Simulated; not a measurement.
The plutonium ion Pu9+, 85 electrons, occupied as [Hg] 5f3 6p2.

Method: Dirac Kohn-Sham, LDA (Slater exchange, Perdew-Wang correlation), spin-unpolarised, spherical densities, point nucleus; open shells fill j = l - 1/2 first; computed with a radial shooting solver on a logarithmic mesh with Libxc functionals.

Energy parts (eV):
total: -807039.76
kinetic: 1002777.38
electron-nucleus: -2086029.71
Hartree: 289244.03
exchange-correlation: -13031.47

Orbitals (lengths in bohr, moments of r in powers of bohr; <r^-3> diverges for s and p1/2; r(max) is where P^2 peaks; r(90%) holds 90 % of the orbital's charge):
orbital  occ.  eigenvalue (eV)  r(90%)      <r>  <r^-3>    r(max)
1s1/2       2        -122142.4  0.0245  0.01321       -  0.007800
2s1/2       2        -23102.16  0.0866  0.05465       -   0.04695
2p1/2       2        -22295.31  0.0749  0.04413       -   0.03331
2p3/2       4        -18034.64  0.0889  0.05465   38190   0.04252
3s1/2       2        -5966.250   0.211   0.1425       -    0.1327
3p1/2       2        -5599.945   0.203   0.1337       -    0.1227
3p3/2       4        -4612.657   0.229   0.1526    9559    0.1410
3d3/2       4        -4037.983   0.204   0.1314    1706    0.1081
3d5/2       6        -3840.116   0.211   0.1369    1296    0.1130
4s1/2       2        -1631.998   0.443   0.3090       -    0.2950
4p1/2       2        -1466.182   0.445   0.3070       -    0.2907
4p3/2       4        -1205.544   0.497   0.3442    2553    0.3260
4d3/2       4        -943.1381   0.503   0.3398   429.9    0.3132
4d5/2       6        -895.5465   0.519   0.3508   317.5    0.3233
4f5/2       6        -550.0284   0.522   0.3377   79.54    0.2731
4f7/2       8        -537.3791   0.530   0.3430   74.23    0.2774
5s1/2       2        -462.4120   0.899   0.6375       -    0.6082
5p1/2       2        -396.6880   0.940   0.6608       -    0.6242
5p3/2       4        -332.2907    1.05   0.7386   630.0    0.6962
5d3/2       4        -235.7489    1.18   0.8144   89.96    0.7462
5d5/2       6        -225.9506    1.22   0.8400   65.71    0.7692
5f5/2       3        -120.4550    1.64    1.088   9.993    0.9281
5f7/2       0        -118.9209    1.66    1.104   9.271    0.9423
6s1/2       2        -163.4396    1.82    1.307       -     1.245
6p1/2       2        -141.3780    1.96    1.401       -     1.328
6p3/2       0        -126.5041    2.16    1.544   148.4     1.473
6d3/2       0         -95.9019    2.53    1.801   19.76     1.711
6d5/2       0         -93.7287    2.59    1.841   14.79     1.755
7s1/2       0         -82.1386    3.24    2.355       -     2.353

The highest occupied level is 5f5/2 at -120.46 eV. The configuration is held as typed, so some empty levels lie below it. Summed over all electrons, <r^2> = 29.06 bohr^2, which gives a Langevin (diamagnetic) susceptibility term of -23 x 10^-6 cm^3/mol. The density falls to 0.001 e/bohr^3 at r = 2.70 bohr.

Timing: the calculation behind this took 0.16 s (wall time) on one thread (processor not recorded).
